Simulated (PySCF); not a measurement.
F$_{6}$In$_{2}$, singlet, geometry from GFN2-xTB (such geometries of metal compounds can be far from the true shape) (core potentials on In); PySCF with B3LYP5/def2-SVP.

Input for PySCF:
```python
from pyscf import gto, scf, dft

mol = gto.Mole()
mol.atom = '''
    In    1.74099169   -0.01457952   -0.01075357
    In   -1.74099169    0.01457952    0.01075357
    F     0.01100929    1.31810804   -0.00467725
    F     2.57153792    0.70450355    1.59715992
    F     2.53945477   -0.74730434   -1.62872896
    F    -0.01100929   -1.31810804    0.00467725
    F    -2.55148641   -0.69320596    1.63384055
    F    -2.55950628    0.73600675   -1.60227151
'''
mol.basis = 'def2-svp'
mol.ecp = {'In': 'def2-svp'}
mol.verbose = 4
mol.build()

mf = dft.RKS(mol)
mf.xc = 'b3lyp5'
mf.kernel()
```

What the program printed (banner, timings and long lists left out):

```
PySCF version 2.14.0

[INPUT] verbose = 4
[INPUT] num. atoms = 8
[INPUT] num. electrons = 96
[INPUT] charge = 0
[INPUT] spin (= nelec alpha-beta = 2S) = 0
[INPUT] symmetry False subgroup None
[INPUT] Mole.unit = angstrom
[INPUT] Symbol           X                Y                Z      unit          X                Y                Z       unit  Magmom
[INPUT]  1 In     1.740991690000  -0.014579520000  -0.010753570000 AA    3.289997479244  -0.027551299828  -0.020321302161 Bohr   0.0
[INPUT]  2 In    -1.740991690000   0.014579520000   0.010753570000 AA   -3.289997479244   0.027551299828   0.020321302161 Bohr   0.0
[INPUT]  3 F      0.011009290000   1.318108040000  -0.004677250000 AA    0.020804542926   2.490863198187  -0.008838721516 Bohr   0.0
[INPUT]  4 F      2.571537920000   0.704503550000   1.597159920000 AA    4.859502387734   1.331318763284   3.018194825932 Bohr   0.0
[INPUT]  5 F      2.539454770000  -0.747304340000  -1.628728960000 AA    4.798874021020  -1.412200534299  -3.077851665548 Bohr   0.0
[INPUT]  6 F     -0.011009290000  -1.318108040000   0.004677250000 AA   -0.020804542926  -2.490863198187   0.008838721516 Bohr   0.0
[INPUT]  7 F     -2.551486410000  -0.693205960000   1.633840550000 AA   -4.821610525450  -1.309969412316   3.087511170709 Bohr   0.0
[INPUT]  8 F     -2.559506280000   0.736006750000  -1.602271510000 AA   -4.836765883304   1.390851183331  -3.027854331093 Bohr   0.0

nuclear repulsion = 715.205553503717
number of shells = 56
number of NR pGTOs = 266
number of NR cGTOs = 136
basis = def2-svp
ecp = {'In': 'def2-svp'}

******** <class 'pyscf.dft.rks.RKS'> ********
method = RKS
initial guess = minao
damping factor = 0
level_shift factor = 0
DIIS = <class 'pyscf.scf.diis.CDIIS'>
diis_start_cycle = 1
diis_space = 8
diis_damp = 0
SCF conv_tol = 1e-09
SCF conv_tol_grad = None
SCF max_cycles = 50
direct_scf = True
direct_scf_tol = 1e-13
XC library pyscf.dft.libxc version 7.1.2
    S. Lehtola, C. Steigemann, M. J. T. Oliveira, and M. A. L. Marques,  SoftwareX 7, 1–5 (2018)
XC functionals = b3lyp5
    P. A. M. Dirac,  Math. Proc. Cambridge Philos. Soc. 26, 376 (1930)
    F. Bloch,  Z. Phys. 57, 545 (1929)
    A. D. Becke,  Phys. Rev. A 38, 3098 (1988)
    C. Lee, W. Yang, and R. G. Parr,  Phys. Rev. B 37, 785 (1988)
    B. Miehlich, A. Savin, H. Stoll, and H. Preuss,  Chem. Phys. Lett. 157, 200 (1989)
    S. H. Vosko, L. Wilk, and M. Nusair,  Can. J. Phys. 58, 1200 (1980)
radial grids:
    Treutler-Ahlrichs [JCP 102, 346 (1995); DOI:10.1063/1.469408] (M4) radial grids

becke partition: Becke, JCP 88, 2547 (1988); DOI:10.1063/1.454033
pruning grids: <function nwchem_prune>
grids dens level: 3
symmetrized grids: False
atomic radii adjust function: <function treutler_atomic_radii_adjust>
small_rho_cutoff = 0
Set gradient conv threshold to 3.16228e-05
Initial guess from minao.
tot grids = 129320
init E= -936.097303473567
  HOMO = -1.00906935870194  LUMO = -0.914447920603532  gap/eV = 2.57478
cycle= 1 E= -977.804704808327  delta_E= -41.7  |g|= 2.34  |ddm|= 17.2
  HOMO = -0.201351291112119  LUMO = -0.0374195161781268  gap/eV = 4.46081
cycle= 2 E= -978.159019522332  delta_E= -0.354  |g|= 1.92  |ddm|= 5.46
  HOMO = -0.339893716338018  LUMO = -0.138452751970163  gap/eV = 5.48149
cycle= 3 E= -978.693737361563  delta_E= -0.535  |g|= 0.763  |ddm|= 2.18
  HOMO = -0.399703323523088  LUMO = -0.15309882037441  gap/eV = 6.71045
cycle= 4 E= -978.785640465526  delta_E= -0.0919  |g|= 0.19  |ddm|= 0.667
  HOMO = -0.387353765743004  LUMO = -0.151652049338345  gap/eV = 6.41377
cycle= 5 E= -978.792129379081  delta_E= -0.00649  |g|= 0.0204  |ddm|= 0.157
  HOMO = -0.388542653040475  LUMO = -0.150575562697615  gap/eV = 6.47541
cycle= 6 E= -978.792210394843  delta_E= -8.1e-05  |g|= 0.00667  |ddm|= 0.0244
  HOMO = -0.388391044923769  LUMO = -0.15048278293083  gap/eV = 6.47381
cycle= 7 E= -978.792217566333  delta_E= -7.17e-06  |g|= 0.00152  |ddm|= 0.00507
  HOMO = -0.388487359307325  LUMO = -0.150556740771421  gap/eV = 6.47442
cycle= 8 E= -978.792217956897  delta_E= -3.91e-07  |g|= 0.000239  |ddm|= 0.00128
  HOMO = -0.388473540742836  LUMO = -0.150573226312414  gap/eV = 6.47360
cycle= 9 E= -978.79221797  delta_E= -1.31e-08  |g|= 1.01e-05  |ddm|= 0.000251
  HOMO = -0.388473229188878  LUMO = -0.150573033599247  gap/eV = 6.47359
cycle= 10 E= -978.792217970035  delta_E= -3.52e-11  |g|= 4.46e-06  |ddm|= 2.46e-05
  HOMO = -0.38847365343049  LUMO = -0.150572861442978  gap/eV = 6.47361
Extra cycle  E= -978.792217970027  delta_E= 8.19e-12  |g|= 9.2e-06  |ddm|= 1.04e-05
converged SCF energy = -978.792217970027
```
